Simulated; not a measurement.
Exchange energies: the exact (Fock) value of the Kohn-Sham orbitals and density-functional approximations, as 100 (|E| - |E exact|)/|E exact|, negative where the magnitude is too small. Species: Se4+ [Ar] 3d10 4s2; Xe3+ [Kr] 4d10 5s2 5p3; Tc10+ [Ar] 3d10 4s2 4p3; Mn [Ar] 3d5 4s2; No+ [Rn] 5f14 7s1. Method: non-relativistic Kohn-Sham, PBE, spin-polarised, spherical densities, point nucleus; computed with a radial shooting solver on a logarithmic mesh with Libxc functionals. Every spin shell is full or empty, so the densities are truly spherical. Functionals are evaluated on that one density, not self-consistently.

functional           Se4+      Xe3+     Tc10+        Mn       No+
exact (hartree)  -84.0822  -178.151  -118.689  -50.8762  -511.626
LDA                 -5.62     -4.73     -5.37     -6.41     -3.36
B88                 +0.17     +0.01     +0.02     +0.25     +0.09
PBE                 -0.31     -0.43     -0.46     -0.25     -0.29
PBEsol              -2.49     -2.22     -2.47     -2.76     -1.58
revPBE              -0.10     -0.30     -0.27     +0.02     -0.22
PW86                +0.19     -0.24     -0.10     +0.50     -0.43
WC                  -0.91     -0.85     -0.98     -1.02     -0.52
AM05                -5.13     -4.42     -4.93     -5.76     -3.20
B86b                +0.18     -0.02     0.00     +0.30     +0.02
EV93                +0.21     -0.34     -0.09     +0.70     -0.53
SCAN                +0.30     +0.14     +0.19     +0.40     +0.02
TASK                -2.45     -2.20     -2.34     -2.73     -1.63
MVS                 +0.07     +0.06     0.00     +0.03     +0.05

Run times: 5 timed runs behind this took 0.15 to 0.34 s of wall time each (median 0.16 s), on one thread (processor not recorded).
